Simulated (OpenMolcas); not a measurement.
At³⁺: effect of the active space

- Program: OpenMolcas 26.06
- Method: SS-CASPT2, IPEA 0.25 Eh, imaginary shift 0.1 Eh
- Basis: ANO-R1
- Scalar Hamiltonian: X2C, finite nucleus
- Spin-orbit coupling: state interaction with AMFI integrals over the reference wave functions, term energies averaged over their components

A. 2 electrons in 3 orbitals (6p); 2S+1 = 3 even, 3 roots; 2S+1 = 1 even, 6 roots; closed shells correlated: 5d 6s; CASPT2 step roughly 0.8 core-seconds
B. 4 electrons in 4 orbitals (6s 6p); 2S+1 = 3 even, 6 roots; 2S+1 = 1 even, 12 roots; 2S+1 = 5 odd, 1 root; 2S+1 = 3 odd, 9 roots; 2S+1 = 1 odd, 8 roots; closed shells correlated: 5d; CASPT2 step roughly 2.9 core-seconds

Energies in cm-1 above 6s2 6p2 3P0.

```
             Level      A      B
       6s2 6p2 3P0    0.0    0.0
       6s2 6p2 3P1  25070  24820
6s2 6p2 1D2 [51 %]  31250  30770
6s2 6p2 3P2 [51 %]  60910  60080
       6s2 6p2 1S0  75260  75410
```

Between A and B the level of the table that moves most is 6s2 6p2 3P2 [51 %], by 830 cm-1 (lowest in B, highest in A). Moves below CASPT2's spread within the term are not significant.

Term energies are means over components that CASPT2 splits; among the terms shown or strongly mixed into the levels shown the widest spread is 71 cm-1 (6s2 6p2 1D, A). Over all roots computed the reference weight is 0.85 to 0.95 in B; the roots of lowest weight are the least certain, and an intruder state may touch them. Spin-orbit splittings of 6p shells tend to come out small when the coupling is added on scalar orbitals. The basis is small and was not contracted for so high a charge. With the s shell closed, the reference lacks s² → p² mixing (holds for A). Only configurations of the active space appear. Levels that lie high or do not pair safely by name in every column are left out.

A share in square brackets marks a mixed level and gives the weight of the term that names it, the lowest over the columns.
